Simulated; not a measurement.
Minus the highest occupied eigenvalue as an estimate of the ionisation energy, Hg60+ to Hg79+. The LB94 potential has the -1/r tail that LDA and GGA lack but no energy functional. Method: Dirac Kohn-Sham, LB94 model potential, spin-unpolarised, spherical densities, finite nucleus; open shells fill j = l - 1/2 first; Fermi nuclear charge, rms radius 5.4648 fm; computed with a radial shooting solver on a logarithmic mesh with Libxc functionals.

| species | configuration | HOMO | -e(HOMO) (eV) | <r> (bohr) | IE, NIST (eV) | kind |
|---|---|---|---|---|---|---|
| Hg60+ | [Ar] 3d2 | 3d3/2 | 6333.0 | 0.148 | 6356 | theory |
| Hg61+ | [Ar] 3d1 | 3d3/2 | 6491.0 | 0.147 | 6508 | theory |
| Hg62+ | [Ar] | 3p3/2 | 6931.2 | 0.171 | 6933 | theory |
| Hg63+ | [Ne] 3s2 3p5 | 3p3/2 | 7068.8 | 0.171 | 7066 | theory |
| Hg64+ | [Ne] 3s2 3p4 | 3p3/2 | 7207.4 | 0.170 | 7211 | theory |
| Hg65+ | [Ne] 3s2 3p3 | 3p3/2 | 7346.8 | 0.169 | 7350 | theory |
| Hg66+ | [Ne] 3s2 3p2 | 3p1/2 | 8027.2 | 0.156 | 8010 | theory |
| Hg67+ | [Ne] 3s2 3p1 | 3p1/2 | 8179.2 | 0.155 | 8160 | theory |
| Hg68+ | [Ne] 3s2 | 3s1/2 | 8503.3 | 0.165 | 8470 | theory |
| Hg69+ | [Ne] 3s1 | 3s1/2 | 8646.6 | 0.164 | 8620 | theory |
| Hg70+ | [Ne] | 2p3/2 | 18526.7 | 0.0643 | 18550 | theory |
| Hg71+ | [He] 2s2 2p5 | 2p3/2 | 18895.3 | 0.0639 | 18910 | theory |
| Hg72+ | [He] 2s2 2p4 | 2p3/2 | 19266.2 | 0.0635 | 19310 | theory |
| Hg73+ | [He] 2s2 2p3 | 2p3/2 | 19639.1 | 0.0632 | 19680 | theory |
| Hg74+ | [He] 2s2 2p2 | 2p1/2 | 22144 | 0.0547 | 22120 | theory |
| Hg75+ | [He] 2s2 2p1 | 2p1/2 | 22574 | 0.0544 | 22580 | theory |
| Hg76+ | [He] 2s2 | 2s1/2 | 23215 | 0.0664 | 23170 | theory |
| Hg77+ | [He] 2s1 | 2s1/2 | 23561 | 0.0661 | 23544.1 | theory |
| Hg78+ | [He] | 1s1/2 | 94309 | 0.0165 | 94124.7 | theory |
| Hg79+ | 1s1 | 1s1/2 | 95688 | 0.0164 | 95898.2 | theory |

Reference values: NIST Atomic Spectra Database (exp. = measured, semi-emp. = semi-empirical, theory = theoretical value adopted there). Spin polarisation and multiplet splitting are left out.

Beside tabulated values, note that spin-unpolarised runs miss the spin-polarisation part of the exchange energy of open shells.

Cost: 20 timed runs behind this needed 0.03 to 0.09 s of wall time each (median 0.06 s), on one thread (processor not recorded).
